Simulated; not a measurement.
Am4+, 91 electrons, occupied as [Rn] 5f5. All-electron calculation, Dirac Kohn-Sham, PBE, spin-unpolarised, spherical densities, finite nucleus; open shells are shared between the two j in proportion to 2j + 1; Fermi nuclear charge, rms radius 5.9048 fm. Program: a radial shooting solver on a logarithmic mesh with Libxc functionals.

Radial electron density D(r) = 4 pi r^2 rho(r):

| r (bohr) | D(r) (e/bohr) |
|---|---|
| 0.00263 | 81.40 |
| 0.003038 | 92.75 |
| 0.003536 | 105.1 |
| 0.004084 | 116.6 |
| 0.004717 | 127.5 |
| 0.005491 | 137.4 |
| 0.006342 | 144.5 |
| 0.007324 | 148.9 |
| 0.008458 | 150.2 |
| 0.009847 | 148.0 |
| 0.01137 | 143.4 |
| 0.01313 | 137.7 |
| 0.01529 | 132.6 |
| 0.01766 | 131.1 |
| 0.02039 | 134.7 |
| 0.02355 | 144.1 |
| 0.02742 | 158.7 |
| 0.03166 | 173.2 |
| 0.03657 | 183.3 |
| 0.04257 | 184.6 |
| 0.04916 | 176.2 |
| 0.05678 | 162.5 |
| 0.06557 | 151.8 |
| 0.07633 | 151.9 |
| 0.08816 | 163.5 |
| 0.1018 | 177.4 |
| 0.1185 | 180.2 |
| 0.1369 | 164.1 |
| 0.1581 | 137.4 |
| 0.1826 | 117.1 |
| 0.2125 | 115.6 |
| 0.2455 | 127.2 |
| 0.2835 | 132.5 |
| 0.33 | 117.5 |
| 0.3811 | 89.11 |
| 0.4402 | 62.75 |
| 0.5083 | 48.55 |
| 0.5918 | 44.06 |
| 0.6834 | 41.08 |
| 0.7893 | 34.84 |
| 0.9189 | 26.46 |
| 1.061 | 19.88 |
| 1.226 | 15.43 |
| 1.415 | 12.04 |
| 1.648 | 8.573 |
| 1.903 | 5.407 |
| 2.198 | 2.866 |
| 2.558 | 1.184 |
| 2.955 | 0.4110 |
| 3.412 | 0.1114 |
| 3.941 | 0.02270 |
| 4.588 | 0.002979 |
| 5.298 | 0.0003012 |

D(r) has 4 maxima, at r = 0.00832, 0.0403, 0.112, 0.277 bohr, and minima at 0.0172, 0.0705, 0.198 bohr, inside which lie 2.09, 10.82, 30.11 electrons.

The run behind this took 0.26 s on one thread (processor not recorded).
